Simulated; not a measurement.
`CB1O[SiH]1[GeH3]` + H₂ → `CB1O[SiH2]1` + GeH₄  (hydrogenolysis of the Si–Ge bond)

Computed with an electronic-structure code on PBE0-D4/def2-TZVP structures; ΔE is electronic, products minus reactants. CBS: MP2 limit from def2 TZ/QZ plus the TZ coupled-cluster correction, frozen cores. This one scheme is used for every species. Functionals use def2-TZVPP. For Ge outer-core shells are correlated without core-valence functions, which leaves a few kJ/mol of doubt a bond. Scalar relativity is left out up to krypton.

`CB1O[SiH]1[GeH3]`:

Cartesian coordinates in Å:
```
C 2.276 -0.254 -1.291
B 0.891 -0.503 -0.653
O 0.445 -1.298 0.331
Si -0.978 -0.430 -0.239
Ge -1.965 0.873 1.483
H 2.553 0.800 -1.190
H 2.241 -0.459 -2.365
H 3.056 -0.871 -0.836
H -1.952 -1.390 -0.827
H -2.598 -0.008 2.574
H -0.902 1.775 2.129
H -3.066 1.764 0.884
```

H₂:

Cartesian coordinates in Å:
```
H 0.251 -0.176 0.212
H -0.251 0.176 -0.212
```

`CB1O[SiH2]1`:

```xyz
9

C     0.484   -1.204   -0.994
B    -0.055   -0.110   -0.045
O    -1.225    0.070    0.596
Si   -0.243    1.447    1.042
H    -0.249   -1.994   -1.172
H     1.393   -1.649   -0.579
H     0.771   -0.763   -1.953
H    -0.869    2.717    0.599
H    -0.008    1.487    2.506
```

GeH₄:

Z-matrix (Å, degrees):
```
Ge
H 1 1.534
H 1 1.534 2 109.5
H 1 1.534 2 109.5 3 -120.0
H 1 1.534 2 109.5 3 120.0
```

CCSD(T)/CBS gives +1.8 kJ/mol.

Task: Another level gave -6.0 kJ/mol. Which?
A. PBE0/def2-TZVPP
B. PBE0-D4/def2-TZVPP
C. HF/def2-TZVPP
D. B2PLYP/def2-TZVPP

Result: D. B2PLYP -6.0, PBE0-D4 5.4, PBE0 0.1, HF/def2-TZVPP -31.5 kJ/mol.

Largest T1 diagnostic among the species: 0.015.

The D4 term adds +9.4 kJ/mol with B3LYP and +5.3 kJ/mol with PBE0; it sums over pairs of atoms, weighted by their polarisabilities, and B3LYP, whose exchange is more repulsive, gets the larger term. From PBE to PBE0 (25 % exact exchange), in def2-TZVPP and without D4, ΔE moves by −5.8 kJ/mol.

B3LYP here is the variant with VWN-RPA as its local correlation; programs differ in this.

CCSD(T)/CBS has its own doubt, a few kJ/mol and more with outer-core shells, so smaller differences from it don't rank the levels.

Wall-clock times of runs on species here (2 to 12 atoms): PBE0-D4/def2-TZVPP single point (4 runs), 0.05 to 4 s each on 2 to 4 threads; PBE0-D4/def2-TZVP vibrational analysis (3 runs), 0.15 to 90 s each on 2 threads; PBE0-D4/def2-TZVP relaxation (4 runs), 0.15 to 69 s each on 2 to 4 threads; CCSD(T)/def2-TZVPP single point (4 runs), 0.1 s to 5.1 min each on 2 to 4 threads. The processor was Arm Neoverse V2 (where recorded). Some hosts were shared, and the program was a development build.
